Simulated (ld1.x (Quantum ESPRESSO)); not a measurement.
## Pseudopotential generation for Cu (Z = 29): PAW, LDA (PZ), fully relativistic.

The input file (ld1.x (Quantum ESPRESSO) 7.5):

```
&input
   title='Cu', zed=29., rel=2, dft='PZ', iswitch=3,
   config='[Ar] 3d10 4s0.75 4p0', rel_dist='average',
   nld=5, rlderiv=1.70, eminld=-11.0, emaxld=5.0, deld=0.04
 /
 &inputp
   pseudotype=3, lpaw=.true., tm=.true., lloc=-1, rcloc=1.05,
   nlcc=.true., new_core_ps=.true., rcore=0.40,
   which_augfun='BESSEL', rmatch_augfun=0.65,
   file_pseudopw='Cu.UPF', file_wfcaegen='ae.wfc', file_wfcncgen='nc.wfc', file_beta='beta', file_chi='chi', file_wfcusgen='us.wfc'
 /
6
3S  1  0   2.00   0.00  1.35  1.55  0.0
4S  2  0   0.75   0.00  1.35  1.55  0.0
3P  2  1   6.00   0.00  1.05  1.25  0.0
4P  3  1   0.00   0.00  1.05  1.25  0.0
3D  3  2  10.00   0.00  0.70  0.80  0.0
3D  3  2   0.00   0.75  0.70  0.80  0.0
 &test
   configts(1)='3s2 3p6 3d10 4s0.75 4p0'
 /
```

Command:

```bash
ld1.x < Cu.in > Cu.out
```

Output (shortened: banner, matrices, multipoles, cross overlaps and the repeated all-electron block are left out):

```
Program LD1 v.7.5
     --------------------------- All-electron run ----------------------------

     Cu
     dirac relativistic calculation

     atomic number is 29.00
     dft =PZ   lsd =0 sic =0 latt =0  beta=0.20 tr2=1.0E-14
     Exchange-correlation= PZ
                           (   1   1   0   0   0   0   0)
     mesh =1199 r(mesh) = 100.25372 a.u. xmin = -7.00 dx = 0.01250
     1 Ry =  13.60569312 eV, c = 137.03599908

     n l j   nl                  e(Ry)          e(Ha)          e(eV)
     Spin orbit split results
     1 0 0.5 1S 1( 2.00)      -649.2237      -324.6118     -8833.1382
     2 0 0.5 2S 1( 2.00)       -78.0555       -39.0277     -1061.9992
     2 1 0.5 2P 1( 2.00)       -68.4850       -34.2425      -931.7854
     2 1 1.5 2P 1( 4.00)       -66.9819       -33.4909      -911.3351
     3 0 0.5 3S 1( 2.00)        -8.5352        -4.2676      -116.1278
     3 1 0.5 3P 1( 2.00)        -5.5691        -2.7845       -75.7713
     3 1 1.5 3P 1( 4.00)        -5.3785        -2.6893       -73.1788
     3 2 1.5 3D 1( 4.00)        -0.5514        -0.2757        -7.5023
     3 2 2.5 3D 1( 6.00)        -0.5314        -0.2657        -7.2303
     4 0 0.5 4S 1( 0.75)        -0.4846        -0.2423        -6.5926
     4 1 0.5 4P 1( 0.00)        -0.1580        -0.0790        -2.1494
     4 1 1.5 4P 1( 0.00)        -0.1538        -0.0769        -2.0930
     Averaged results
     1 0     1S 1( 2.00)      -649.2237      -324.6118     -8833.1382
     2 0     2S 1( 2.00)       -78.0555       -39.0277     -1061.9992
     2 1     2P 1( 6.00)       -67.4829       -33.7415      -918.1519
     3 0     3S 1( 2.00)        -8.5352        -4.2676      -116.1278
     3 1     3P 1( 6.00)        -5.4421        -2.7210       -74.0429
     3 2     3D 1(10.00)        -0.5394        -0.2697        -7.3391
     4 0     4S 1( 0.75)        -0.4846        -0.2423        -6.5926
     4 1     4P 1( 0.00)        -0.1552        -0.0776        -2.1118

     final scf error:  5.3E-15 reached in  29 iterations

     Etot =   -3304.518146 Ry,   -1652.259073 Ha,  -44960.259814 eV

     Ekin =    3360.418906 Ry,    1680.209453 Ha,   45720.828401 eV
     Encl =   -7966.786690 Ry,   -3983.393345 Ha, -108393.654885 eV
     Eh   =    1431.667202 Ry,     715.833601 Ha,   19478.824610 eV
     Exc  =    -129.817564 Ry,     -64.908782 Ha,   -1766.257940 eV

     normalization and overlap integrals

     s(1S/1S) =  1.000000  <r> =   0.0522  <r2> =    0.0037  r(max) =   0.0341
     s(2S/2S) =  1.000000  <r> =   0.2354  <r2> =    0.0655  r(max) =   0.1960
     s(2P/2P) =  1.000000  <r> =   0.2043  <r2> =    0.0513  r(max) =   0.1565
     s(2P/2P) =  1.000000  <r> =   0.2077  <r2> =    0.0529  r(max) =   0.1585
     s(3S/3S) =  1.000000  <r> =   0.7133  <r2> =    0.5892  r(max) =   0.6112
     s(3P/3P) =  1.000000  <r> =   0.7431  <r2> =    0.6545  r(max) =   0.6112
     s(3P/3P) =  1.000000  <r> =   0.7541  <r2> =    0.6742  r(max) =   0.6189
     s(3D/3D) =  1.000000  <r> =   1.0318  <r2> =    1.5065  r(max) =   0.5961
     s(3D/3D) =  1.000000  <r> =   1.0438  <r2> =    1.5467  r(max) =   0.6036
     s(4S/4S) =  1.000000  <r> =   2.7938  <r2> =    9.1358  r(max) =   2.2149
     s(4P/4P) =  1.000000  <r> =   4.1691  <r2> =   20.9228  r(max) =   3.1826
     s(4P/4P) =  1.000000  <r> =   4.2308  <r2> =   21.5364  r(max) =   3.2227

     ------------------------ End of All-electron run ------------------------

     --------------------- Generating PAW atomic setup --------------------

      Generating local potential from pseudized AE potential:
      Matching radius rcloc =   1.0500

      Local pseudo, rcloc= 1.059 Estimated cut-off energy=    22.16 Ry

      Computing core charge for nlcc:

       r > 0.40 : true rho core
      Core charge pseudized with two Bessel functions
      Integrated core pseudo-charge :   5.42

     Fully relativistic calculation: |psi|^2

     Wfc 3S LC norm =  0.99954464 SC norm =  0.00045521 missing  0.00000016
     Speed at rcutus      0.552 a.u.,  v/c =  0.004025,  (v/c)^2 = -0.00001620

     Wfc 4S LC norm =  0.99996669 SC norm =  0.00002953 missing  0.00000378
     Speed at rcutus      0.703 a.u.,  v/c =  0.005128,  (v/c)^2 =  0.00002629

     Wfc 3P LC norm =  0.99959158 SC norm =  0.00040828 missing  0.00000015
     Speed at rcutus      0.694 a.u.,  v/c =  0.005062,  (v/c)^2 = -0.00002562

     Wfc 3P LC norm =  0.99960108 SC norm =  0.00039839 missing  0.00000053
     Speed at rcutus      0.675 a.u.,  v/c =  0.004928,  (v/c)^2 = -0.00002428

     Wfc 4P LC norm =  0.99998568 SC norm =  0.00001271 missing  0.00000161
     Speed at rcutus      0.286 a.u.,  v/c =  0.002084,  (v/c)^2 =  0.00000434

     Wfc 4P LC norm =  0.99998609 SC norm =  0.00000943 missing  0.00000448
     Speed at rcutus      0.266 a.u.,  v/c =  0.001941,  (v/c)^2 =  0.00000377

     Wfc 3D LC norm =  0.99975050 SC norm =  0.00024948 missing  0.00000003
     Speed at rcutus      2.943 a.u.,  v/c =  0.021474,  (v/c)^2 =  0.00046114

     Wfc 3D LC norm =  0.99975387 SC norm =  0.00024111 missing  0.00000502
     Speed at rcutus      2.937 a.u.,  v/c =  0.021436,  (v/c)^2 =  0.00045950
      Wfc-us  3S rcutus= 1.541  Estimated cut-off energy=    24.10 Ry
      Wfc-us  4S rcutus= 1.541  Estimated cut-off energy=    49.66 Ry
      Wfc-us  3P rcutus= 1.262  Estimated cut-off energy=    53.02 Ry
      Wfc-us  3P rcutus= 1.262  Estimated cut-off energy=    52.89 Ry
      Wfc-us  4P rcutus= 1.262  Estimated cut-off energy=    99.39 Ry
      Wfc-us  4P rcutus= 1.262  Estimated cut-off energy=    98.85 Ry
      Wfc-us  3D rcutus= 0.805  Estimated cut-off energy=   174.23 Ry
      Wfc-us  3D rcutus= 0.805  Estimated cut-off energy=   174.16 Ry
      Wfc-us  3D rcutus= 0.805  Estimated cut-off energy=   178.62 Ry
      Wfc-us  3D rcutus= 0.805  Estimated cut-off energy=   178.44 Ry

     Required augmentation: BESSEL   radius:    0.650000
     Suggested rho cutoff for augmentation: 234.53 Ry

     Estimated PAW energy = -481.347054 Ryd

     ------------------- End of pseudopotential generation -------------------

     Computing logarithmic derivative in   1.69295
     Computing logarithmic derivative in   1.69295
     Computing the partial wave expansion
     R is outside the sphere for l=    0 j= 0.50
     R is outside the sphere for l=    0 j= 0.50
     R is outside the sphere for l=    1 j= 0.50
     R is outside the sphere for l=    1 j= 0.50
     R is outside the sphere for l=    1 j= 1.50
     R is outside the sphere for l=    1 j= 1.50
     R is outside the sphere for l=    2 j= 1.50
     R is outside the sphere for l=    2 j= 1.50
     R is outside the sphere for l=    2 j= 2.50
     R is outside the sphere for l=    2 j= 2.50

     ---------------------- Testing the pseudopotential ----------------------

     Cu
     dirac relativistic calculation

     atomic number is 29.00   valence charge is 19.00
     dft = SLA  PZ   NOGX NOGC   lsd =0 sic =0 latt =0  beta=0.20 tr2=1.0E-14
     mesh =1199 r(mesh) = 100.25372 xmin = -7.00 dx = 0.01250

     n l  j  nl             e AE (Ry)       e PS (Ry)    De AE-PS (Ry)
     1 0 0.5 3S   1( 2.00)       -8.53524       -8.53524        0.00000
     2 1 0.5 3P   1( 2.00)       -5.56909       -5.56909        0.00000
     2 1 1.5 3P   1( 4.00)       -5.37854       -5.37854        0.00000
     3 2 1.5 3D   1( 4.00)       -0.55141       -0.55138       -0.00003
     3 2 2.5 3D   1( 6.00)       -0.53142       -0.53145        0.00003
     2 0 0.5 4S   1( 0.75)       -0.48455       -0.48455        0.00000
     3 1 0.5 4P   1( 0.00)       -0.15798       -0.15797       -0.00001
     3 1 1.5 4P   1( 0.00)       -0.15383       -0.15383       -0.00000

     eps = 1.3E-15  iter =  6

     Etot =   -3304.518146 Ry,   -1652.259073 Ha,  -44960.259814 eV
     Etotps =  -481.347085 Ry,    -240.673543 Ha,   -6549.060730 eV

     Ekin =     440.784119 Ry,     220.392060 Ha,    5997.173462 eV
     Encl =   -1142.738520 Ry,    -571.369260 Ha,  -15547.749628 eV
     Ehrt =     350.424943 Ry,     175.212472 Ha,    4767.774241 eV
     Ecxc =    -129.817628 Ry,     -64.908814 Ha,   -1766.258804 eV
     (Ecc =     -25.337202 Ry,     -12.668601 Ha,    -344.730201 eV)

     ---------------------- End of pseudopotential test ----------------------
```

Generation and configuration tests took about 8.6 s on one core of a shared server CPU.

Transferability test of the new file with ld1.x, input:

```
&input
   title='Cu', zed=29., rel=2, dft='PZ', iswitch=2,
   config='[Ar] 3d10 4s0.75 4p0', rel_dist='average'
 /
 &test
   file_pseudo='Cu.UPF', nconf=8,
   configts(1)='3s2 3p6 3d10 4s0.75 4p0',
   configts(2)='3s2 3p6 3d10 4s1 4p0',
   configts(3)='3s2 3p6 3d10 4s0 4p0',
   configts(4)='3s2 3p6 3d9 4s0 4p0',
   configts(5)='3s2 3p6 3d10 4s0 4p1',
   configts(6)='3s2 3p6 3d8 4s0 4p0',
   configts(7)='3s2 3p6 3d10 4s0.5 4p0',
   configts(8)='3s2 3p6 3d9 4s2 4p0'
 /
```

```bash
ld1.x < Cu.test.in > Cu.test.out
```

Pseudopotential blocks of its output, shortened (energy terms left out; the distinct warnings before each block abridged to one line each):

```
     ---------------------- Testing the pseudopotential ----------------------

     n l  j  nl             e AE (Ry)       e PS (Ry)    De AE-PS (Ry)
     1 0 0.5 3S   1( 2.00)       -8.53524       -8.53524        0.00000
     2 1 0.5 3P   1( 2.00)       -5.56909       -5.56909        0.00000
     2 1 1.5 3P   1( 4.00)       -5.37854       -5.37854        0.00000
     3 2 1.5 3D   1( 4.00)       -0.55141       -0.55138       -0.00003
     3 2 2.5 3D   1( 6.00)       -0.53142       -0.53145        0.00003
     2 0 0.5 4S   1( 0.75)       -0.48455       -0.48455        0.00000
     3 1 0.5 4P   1( 0.00)       -0.15798       -0.15797       -0.00001
     3 1 1.5 4P   1( 0.00)       -0.15383       -0.15383       -0.00000

     eps = 1.3E-15  iter =  6

     Etot =   -3304.518146 Ry,   -1652.259073 Ha,  -44960.259814 eV
     Etotps =  -481.347085 Ry,    -240.673543 Ha,   -6549.060730 eV

     ---------------------- End of pseudopotential test ----------------------

          ---------------------- Testing the pseudopotential ----------------------

     n l  j  nl             e AE (Ry)       e PS (Ry)    De AE-PS (Ry)
     1 0 0.5 3S   1( 2.00)       -8.38773       -8.38655       -0.00118
     2 1 0.5 3P   1( 2.00)       -5.42117       -5.42043       -0.00074
     2 1 1.5 3P   1( 4.00)       -5.23047       -5.22979       -0.00068
     3 2 1.5 3D   1( 4.00)       -0.40346       -0.40327       -0.00019
     3 2 2.5 3D   1( 6.00)       -0.38352       -0.38339       -0.00013
     2 0 0.5 4S   1( 1.00)       -0.35758       -0.35789        0.00030
     3 1 0.5 4P   1( 0.00)       -0.05980       -0.05978       -0.00002
     3 1 1.5 4P   1( 0.00)       -0.05677       -0.05674       -0.00003

     eps = 8.1E-15  iter = 12

     Etot =   -3304.623283 Ry,   -1652.311641 Ha,  -44961.690272 eV
     Etotps =  -481.452268 Ry,    -240.726134 Ha,   -6550.491814 eV
     dEtot_ae =      -0.105137 Ry
     dEtot_ps =      -0.105183 Ry,   Delta E=       0.000046 Ry

     ---------------------- End of pseudopotential test ----------------------

          ---------------------- Testing the pseudopotential ----------------------

     n l  j  nl             e AE (Ry)       e PS (Ry)    De AE-PS (Ry)
     1 0 0.5 3S   1( 2.00)       -9.02598       -9.02973        0.00374
     2 1 0.5 3P   1( 2.00)       -6.06118       -6.06326        0.00208
     2 1 1.5 3P   1( 4.00)       -5.87112       -5.87305        0.00193
     3 2 1.5 3D   1( 4.00)       -1.04161       -1.04157       -0.00004
     3 2 2.5 3D   1( 6.00)       -1.02144       -1.02145        0.00001
     2 0 0.5 4S   1( 0.00)       -0.89357       -0.89188       -0.00169
     3 1 0.5 4P   1( 0.00)       -0.49244       -0.49194       -0.00050
     3 1 1.5 4P   1( 0.00)       -0.48508       -0.48464       -0.00044

     eps = 8.0E-15  iter = 12

     Etot =   -3304.003321 Ry,   -1652.001661 Ha,  -44953.255269 eV
     Etotps =  -480.832794 Ry,    -240.416397 Ha,   -6542.063444 eV
     dEtot_ae =       0.514825 Ry
     dEtot_ps =       0.514291 Ry,   Delta E=       0.000534 Ry

     ---------------------- End of pseudopotential test ----------------------

          ---------------------- Testing the pseudopotential ----------------------

     n l  j  nl             e AE (Ry)       e PS (Ry)    De AE-PS (Ry)
     1 0 0.5 3S   1( 2.00)      -10.27204      -10.27538        0.00334
     2 1 0.5 3P   1( 2.00)       -7.29890       -7.30066        0.00176
     2 1 1.5 3P   1( 4.00)       -7.10665       -7.10830        0.00164
     3 2 1.5 3D   1( 3.60)       -2.21678       -2.21672       -0.00006
     3 2 2.5 3D   1( 5.40)       -2.19461       -2.19460       -0.00001
     2 0 0.5 4S   1( 0.00)       -1.65724       -1.65531       -0.00193
     3 1 0.5 4P   1( 0.00)       -1.13990       -1.14008        0.00017
     3 1 1.5 4P   1( 0.00)       -1.12652       -1.12691        0.00040

     eps = 1.8E-15  iter = 10

     Etot =   -3302.409304 Ry,   -1651.204652 Ha,  -44931.567563 eV
     Etotps =  -479.238731 Ry,    -239.619365 Ha,   -6520.375104 eV
     dEtot_ae =       2.108842 Ry
     dEtot_ps =       2.108355 Ry,   Delta E=       0.000487 Ry

     ---------------------- End of pseudopotential test ----------------------

          ---------------------- Testing the pseudopotential ----------------------

     n l  j  nl             e AE (Ry)       e PS (Ry)    De AE-PS (Ry)
     1 0 0.5 3S   1( 2.00)       -8.54174       -8.54514        0.00340
     2 1 0.5 3P   1( 2.00)       -5.57598       -5.57802        0.00204
     2 1 1.5 3P   1( 4.00)       -5.38562       -5.38753        0.00191
     3 2 1.5 3D   1( 4.00)       -0.55621       -0.55651        0.00029
     3 2 2.5 3D   1( 6.00)       -0.53614       -0.53648        0.00034
     2 0 0.5 4S   1( 0.00)       -0.46437       -0.46336       -0.00101
     3 1 0.5 4P   1( 0.33)       -0.13903       -0.13896       -0.00007
     3 1 1.5 4P   1( 0.67)       -0.13509       -0.13505       -0.00004

     eps = 6.2E-15  iter = 16

     Etot =   -3304.310415 Ry,   -1652.155208 Ha,  -44957.433494 eV
     Etotps =  -481.139682 Ry,    -240.569841 Ha,   -6546.238868 eV
     dEtot_ae =       0.207731 Ry
     dEtot_ps =       0.207403 Ry,   Delta E=       0.000328 Ry

     ---------------------- End of pseudopotential test ----------------------

          Warning: n=1, l=0 expected 0 nodes, found 1
     ---------------------- Testing the pseudopotential ----------------------

     n l  j  nl             e AE (Ry)       e PS (Ry)    De AE-PS (Ry)
     1 0 0.5 3S   1( 2.00)      -11.76860      -11.76885        0.00025
     2 1 0.5 3P   1( 2.00)       -8.78270       -8.78177       -0.00093
     2 1 1.5 3P   1( 4.00)       -8.58660       -8.58570       -0.00091
     3 2 1.5 3D   1( 3.20)       -3.63377       -3.63232       -0.00145
     3 2 2.5 3D   1( 4.80)       -3.60946       -3.60809       -0.00137
     2 0 0.5 4S   1( 0.00)       -2.54463       -2.54349       -0.00113
     3 1 0.5 4P   1( 0.00)       -1.92530       -1.93816        0.01285  !
     3 1 1.5 4P   1( 0.00)       -1.90541       -1.92021        0.01479  !

     eps = 4.1E-15  iter = 16

     Etot =   -3299.516133 Ry,   -1649.758066 Ha,  -44892.203957 eV
     Etotps =  -476.346011 Ry,    -238.173006 Ha,   -6481.017653 eV
     dEtot_ae =       5.002013 Ry
     dEtot_ps =       5.001074 Ry,   Delta E=       0.000939 Ry

     ---------------------- End of pseudopotential test ----------------------

          ---------------------- Testing the pseudopotential ----------------------

     n l  j  nl             e AE (Ry)       e PS (Ry)    De AE-PS (Ry)
     1 0 0.5 3S   1( 2.00)       -8.69143       -8.69266        0.00123
     2 1 0.5 3P   1( 2.00)       -5.72571       -5.72644        0.00073
     2 1 1.5 3P   1( 4.00)       -5.53531       -5.53599        0.00067
     3 2 1.5 3D   1( 4.00)       -0.70774       -0.70779        0.00005
     3 2 2.5 3D   1( 6.00)       -0.68770       -0.68781        0.00011
     2 0 0.5 4S   1( 0.50)       -0.61711       -0.61667       -0.00044
     3 1 0.5 4P   1( 0.00)       -0.26464       -0.26458       -0.00007
     3 1 1.5 4P   1( 0.00)       -0.25945       -0.25940       -0.00005

     eps = 2.0E-16  iter = 12

     Etot =   -3304.380542 Ry,   -1652.190271 Ha,  -44958.387613 eV
     Etotps =  -481.209527 Ry,    -240.604764 Ha,   -6547.189158 eV
     dEtot_ae =       0.137604 Ry
     dEtot_ps =       0.137558 Ry,   Delta E=       0.000046 Ry

     ---------------------- End of pseudopotential test ----------------------

          ---------------------- Testing the pseudopotential ----------------------

     n l  j  nl             e AE (Ry)       e PS (Ry)    De AE-PS (Ry)
     1 0 0.5 3S   1( 2.00)       -8.77426       -8.75944       -0.01482  !
     2 1 0.5 3P   1( 2.00)       -5.80009       -5.78941       -0.01068  !
     2 1 1.5 3P   1( 4.00)       -5.60722       -5.59722       -0.01000  !
     3 2 1.5 3D   1( 3.60)       -0.73266       -0.72760       -0.00505  !
     3 2 2.5 3D   1( 5.40)       -0.71096       -0.70605       -0.00492
     2 0 0.5 4S   1( 2.00)       -0.44445       -0.44749        0.00304
     3 1 0.5 4P   1( 0.00)       -0.09786       -0.09795        0.00010
     3 1 1.5 4P   1( 0.00)       -0.09331       -0.09335        0.00005

     eps = 8.0E-15  iter = 17

     Etot =   -3304.475991 Ry,   -1652.237996 Ha,  -44959.686268 eV
     Etotps =  -481.308248 Ry,    -240.654124 Ha,   -6548.532323 eV
     dEtot_ae =       0.042155 Ry
     dEtot_ps =       0.038837 Ry,   Delta E=       0.003318 Ry

     ---------------------- End of pseudopotential test ----------------------
```
